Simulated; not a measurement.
Q: Valence configurations of Es (all share [Rn]). All-electron calculation, Dirac Kohn-Sham, PBE, spin-unpolarised, spherical densities, finite nucleus; open shells are shared between the two j in proportion to 2j + 1; Fermi nuclear charge, rms radius 5.85 fm (estimated from 0.836 A^(1/3) + 0.57 fm). Program: a radial shooting solver on a logarithmic mesh with Libxc functionals. Order these by energy: 5f11 7s1 7p1; 5f11 6d1 7s1; 5f10 6d1 7s2; 5f9 6d2 7s2; 5f11 6d1 7p1; 5f10 7s2 7p1; 5f11 6d2; 5f11 7s2.

A: From the lowest, in eV above it: 5f11 7s2 0.000; 5f11 7s1 7p1 3.239; 5f11 6d1 7s1 3.331; 5f10 6d1 7s2 5.414; 5f10 7s2 7p1 6.386; 5f11 6d1 7p1 6.468; 5f11 6d2 6.654; 5f9 6d2 7s2 14.180. NIST lists [Rn] 5f11 7s2 as the ground configuration; this level of theory agrees among the configurations tried. The energies are those of spherical spin-averaged densities, not of single terms. No valid solution was reached for [Rn] 5f12 7s1; [Rn] 5f13.

Timing: 10 timed runs behind this (2 unconverged or failed) lasted 0.15 to 1.5 s of wall time each (median 0.17 s), on one thread (processor not recorded).
